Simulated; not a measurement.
The same redistribution along the group B, Al, Ga, In.

Program: an electronic-structure code. Geometries: PBE0-D4/def2-TZVP. ΔE: electronic, gas phase. CBS: MP2 limit from def2 TZ/QZ plus the TZ coupled-cluster correction, frozen cores. This one scheme is used for every species. def2 core potentials past Kr. For Ga, In outer-core shells are correlated without core-valence functions, which leaves a few kJ/mol of doubt a bond. Scalar relativity is left out up to krypton. Each species was taken in one conformer, which may not be the lowest.

Task: Order these by ΔE at CCSD(T)/CBS, lowest first. (An estimate is asked.)
A. `[F][In]([F])[Cl]` + `C=C[Si@@H](O)[Si@@H](O)F` → `C=[CH][In]([F])[F]` + `O[Si@H](Cl)[Si@@H](O)F`
B. `[F][Ga]([F])[Cl]` + `C=C[Si@@H](O)[Si@@H](O)F` → `C=[CH][Ga]([F])[F]` + `O[Si@H](Cl)[Si@@H](O)F`
C. `[F][Al]([F])[Cl]` + `C=C[Si@@H](O)[Si@@H](O)F` → `C=[CH][Al]([F])[F]` + `O[Si@H](Cl)[Si@@H](O)F`
D. `FB(F)Cl` + `C=C[Si@@H](O)[Si@@H](O)F` → `C=CB(F)F` + `O[Si@H](Cl)[Si@@H](O)F`

Result: D (-13.0 kcal/mol), B (-4.0 kcal/mol), A (-1.9 kcal/mol), C (+8.5 kcal/mol).

Largest T1 diagnostic: 0.016, for `[F][In]([F])[Cl]`.

Wall times of runs on species here: PBE0-D4/def2-TZVP vibrational analysis (9 runs), 12 s to 3.6 min each. They ran on 2 to 4 threads of various AMD EPYC, Arm Neoverse and Intel Xeon processors (where recorded). Some shared hosts; development build.
